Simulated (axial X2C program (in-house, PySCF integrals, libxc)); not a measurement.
What spin–orbit coupling does to DbH

All values were computed with an in-house relativistic program for diatomic molecules. Spin-free means the one-electron spin-free X2C Hamiltonian; two-component (2c) means X2C with spin–orbit coupling and atomic mean-field two-electron Coulomb and Gaunt terms, so the difference of the two also holds small scalar two-electron terms. Basis: Db dyall-cv3z [15s16p12d9f4g], H dyall-v3z [6s2p1d] (cores contracted in-house); Gaussian nuclei, density fitting, unrestricted open shells. Masses: Db 268 u (mass number), H 1.008 u.

Spin-free state: M_S = 1, Λ = 0 (beyond evenly filled blocks: π+α, π-α); fragments Db + H.

```csv
level,Re (Å),ωe (cm⁻¹),De (eV),μ (D)
PBE0,1.783,1824.6,2.484,-1.48
HF,1.832,1723.6,1.438,-1.40
MP2,1.792,1822.6,2.180,n/a
CCSD,1.809,1777.7,2.421,n/a
CCSD(T),1.807,1781.1,2.458,n/a
BLYP,1.800,1754.8,2.631,-1.46
```

Correlated methods: 6 electrons correlated (number of frozen shells: Db 6 s, 5 p, 3 d, 2 f; H none), 276 virtual spin orbitals or spinors in MP2, 90 natural virtuals in coupled cluster.

Dipoles are positive if H is the positive end.

Two-component determinant lowest at the distance of the search:

Ω = 2 (⟨Sz⟩ = -1.08, ⟨Lz⟩ = 3.08 at HF); fragments Db + H.

```tsv
level	Re (Å)	ωe (cm⁻¹)	De (eV)	μ (D)
PBE0	1.805	1772.7	2.590	-0.93
HF	1.827	1798.5	2.386	-1.11
MP2	1.827	1779.9	2.541	n/a
CCSD	1.839	1729.0	2.747	n/a
CCSD(T)	1.840	1722.4	2.730	n/a
BLYP	1.821	1698.2	2.577	-1.04
```

Task: From the two tables, how do the constants change at the CCSD(T) level (2c against spin-free)?

Result: At the CCSD(T) level Re rises by 0.033 Å and ωe falls by 58.7 cm⁻¹; De changes by 0.272 eV. The two determinants differ in configuration, so these shifts compare two states and are not the spin–orbit effect on one state.

One determinant describes the state; a PBE0 search over occupations chose it and may have missed a lower one. De is counted from the lowest determinant-based energies of the atoms at the same level, without counterpoise correction. Density functionals use the spin component along the axis (collinear). Coupled cluster ran in a truncated set of natural virtual spinors; the MP2 energy of the rest was added. (T) has no such correction and the atoms are truncated less, which lowers De at CCSD(T) by a hundredth of an eV or more. PBE0 can misorder states that lie within some tenths of an eV, so this need not be the ground state of the molecule. The nearest other spin-free determinant of the search, M_S = 1, Λ = 3, lies 0.016 eV up at the distance of the search. The functionals have no current-density term, which raises determinants with orbital currents, atoms included. With several unpaired electrons one determinant need not be a pure state. The T1 diagnostic is large, a sign of multireference character. With the outer-core shells frozen, correlated bond lengths of heavy atoms tend to come out a few hundredths of an ångström too long.

Run times: 10 timed runs behind this (inputs of 2 atoms) took 3.3 to 24 s of wall time each (median 8.8 s), on one thread of Arm Neoverse V2. The hosts were shared with other jobs, which can slow a run.
